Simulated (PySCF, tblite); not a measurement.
Isomers of C2H12SSi4, one GFN2-xTB conformer each. Single-point energies are computed at PBE0/pcSseg-1 (PySCF, gas phase, no added dispersion term), electronic only.

**Question.** Rank them by PBE0/pcSseg-1 energy, lowest first (kcal/mol).
A. `[CH3:1][S:2][Si@@H:3]1[CH2:4][SiH2:5][SiH2:6][SiH2:7]1` with C1–S2–Si3–C4 179°, S2–Si3–C4–Si5 -155°, Si3–C4–Si5–Si6 36°, C4–Si5–Si6–Si7 -21°, Si5–Si6–Si7–Si3 3°
B. `[CH3:1][S:2][Si:3]1([CH3:4])[SiH2:5][SiH2:6][SiH2:7]1` with C1–S2–Si3–C4 178°

**Answer.** A (0.0), B (4.7).

As drawn, the higher has a four-membered ring, which the lower lacks. GFN2-xTB itself gives, in the same order: 0.0, 15.0. Both levels put the same isomer lowest.

**Question.** Which frontier levels, dipoles and rotational constants go with these structures?

**Answer.** 
```json
{"SMILES": "CS[Si@@H]1C[SiH2][SiH2][SiH2]1", "HOMO (eV, PBE0/pcSseg-1)": "-6.62", "LUMO (eV)": "-1.24", "dipole (D)": "1.03", "A, B, C (MHz)": "1742, 617.6, 488.3"}
{"SMILES": "CS[Si]1(C)[SiH2][SiH2][SiH2]1", "HOMO (eV, PBE0/pcSseg-1)": "-6.51", "LUMO (eV)": "-1.76", "dipole (D)": "0.73", "A, B, C (MHz)": "1256, 712.6, 692.4"}
```

**Question.** What happens when harmonic zero-point energies from GFN2-xTB frequencies are added?

**Answer.** 
```json
{"SMILES": "CS[Si@@H]1C[SiH2][SiH2][SiH2]1", "ZPE (kcal/mol)": "77.1", "electronic (kcal/mol)": "0.0", "with ZPE (kcal/mol)": "0.0"}
{"SMILES": "CS[Si]1(C)[SiH2][SiH2][SiH2]1", "ZPE (kcal/mol)": "77.9", "electronic (kcal/mol)": "4.7", "with ZPE (kcal/mol)": "5.5"}
```

The zero-point energies span 0.8 kcal/mol. The order is unchanged.

Wall time of the runs with 19 atoms in the input: PBE0/pcSseg-1 NMR shielding in PySCF (2 runs), 70 to 81 s each. They ran on one thread of Arm Neoverse N1. The times give a sense of scale. The hosts were shared, so the times are rough.
